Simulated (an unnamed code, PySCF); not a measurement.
This unnamed-code input computes a SVWN5/def2-TZVPD energy:

Unnamed-code input:
```yaml
crystal:
  periodic: [false, false, false]
  atoms:
    - {symbol: C, position_ang: [-0.73861373, -0.35039991, -0.44895649]}
    - {symbol: C, position_ang: [0.71119902, -0.26135519, -0.14181053]}
    - {symbol: F, position_ang: [1.21919102, 0.96495146, -0.38547061]}
    - {symbol: F, position_ang: [1.38520185, -1.14398635, -0.90253772]}
    - {symbol: F, position_ang: [0.98651160, -0.53864168, 1.15058457]}
    - {symbol: Cl, position_ang: [-1.82614213, 0.65834515, 0.34993613]}
    - {symbol: H, position_ang: [-1.10923568, -1.06224761, -1.16749810]}
basis:
  gaussian:
    orbitals: def2-TZVPD
hamiltonian:
  xc: {name: SVWN5}
magnetization: {spin_polarized: true, initial_magnetization: 1}
output: {forces: true}
```

### Question
Write an input for the same energy in PySCF and say what it gives.

### Answer

```python
from pyscf import gto, scf, dft

mol = gto.M(
    atom='''
    C    -0.73861373   -0.35039991   -0.44895649
    C     0.71119902   -0.26135519   -0.14181053
    F     1.21919102    0.96495146   -0.38547061
    F     1.38520185   -1.14398635   -0.90253772
    F     0.98651160   -0.53864168    1.15058457
    Cl   -1.82614213    0.65834515    0.34993613
    H    -1.10923568   -1.06224761   -1.16749810
    ''',
    basis='def2-tzvpd',
    charge=0,
    spin=1,
    verbose=4,
)

mf = dft.UKS(mol, xc='svwn').density_fit(auxbasis='def2-universal-jkfit')
mf.grids.level = 3
mf.conv_tol = 1e-9
mf.max_cycle = 100
mf.max_memory = 1500
mf.kernel()
if not mf.converged:
    mf = mf.newton()
    mf.kernel(mf.make_rdm1())
for _ in range(2):
    mo, _, stable, _ = mf.stability(return_status=True)
    if stable:
        break
    mf.kernel(mf.make_rdm1(mo, mf.mo_occ))
mf.analyze()
```
It gives -832.62066 Eh, and the unnamed code -832.62058 Eh, a difference of 0.08 mEh, from the treatment of integrals and grids.

It need not be the lowest isomer of its formula.
